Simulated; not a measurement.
# Ligand exchange: GeH2(CH3)2 + C2H6S → GeH2(CH3)(SH) + C3H8

Species: GeH2(CH3)2, singlet; C2H6S (ethanethiol) `CCS`, singlet; GeH2(CH3)(SH), singlet; C3H8 (propane) `CCC`, singlet. The partners trade CH3 for SH: Ge–CH3 and C–SH bonds give way to Ge–SH and C–CH3.

Shapes, held fixed at every level: PBE0-D4/def2-TZVP. Flexible molecules stand in one conformer, not always the lowest. Programs: an electronic-structure code. The zero-point and thermal change to 298 K, harmonic and unscaled (PBE0-D4/def2-TZVP), is +3.7 kJ/mol.

```
              level                   kind  ΔH(298 K) (kJ/mol)  less CCSD(T)/def2-TZVPP core time (sum over the molecules)
        HF/def2-SVP           Hartree–Fock               -80.0                    -16.9                                  –
  PBE-D4/def2-TZVPP                    GGA               -63.6                     -0.5                               24 s
B3LYP-D4/def2-TZVPP          global hybrid               -65.6                     -2.5                               41 s
BHLYP-D4/def2-TZVPP          global hybrid               -69.5                     -6.4                               29 s
 PBE0-D4/def2-TZVPP          global hybrid               -66.5                     -3.4                               28 s
     MP2/def2-TZVPP    perturbation theory               -63.3                     -0.2                                  –
   CCSD(T)/def2-SVP  coupled cluster or CI               -72.9                     -9.8                               33 s
 CCSD(T)/def2-TZVPP  coupled cluster or CI               -63.1                      0.0                            3.2 min
```

The highest level, CCSD(T)/def2-TZVPP, gives ΔH(298 K) = -63.1 kJ/mol; the levels span -80.0 to -63.1. The column of differences is taken from that level and isn't an error. No measured value is set beside it here. Relativity is left out for Ge unless named. Correlated rows may include outer-core shells of Ge, which these sets cover unevenly. Core time is wall time times threads, on shared x86 and Arm servers, and rough.

Cost: 28 timed runs behind this (inputs of 9 to 11 atoms) took 1.1 s to 4.2 min of wall time each (median 3.8 s), on 2 to 4 threads of AMD EPYC 7R13 or Intel Xeon Platinum 8259CL (where recorded), plus one NVIDIA H100 GPU for 2 of the runs. Of these: PBE-D4/def2-TZVPP single point (4 runs), 1.7 to 3.9 s each on 2 to 4 threads; PBE0-D4/def2-TZVP vibrational analysis (4 runs), 50 s to 4.2 min each on 2 to 4 threads. The times give a sense of scale, and aren't a controlled comparison. Some hosts and some GPUs were shared, so the times are rough. The program was a development build.
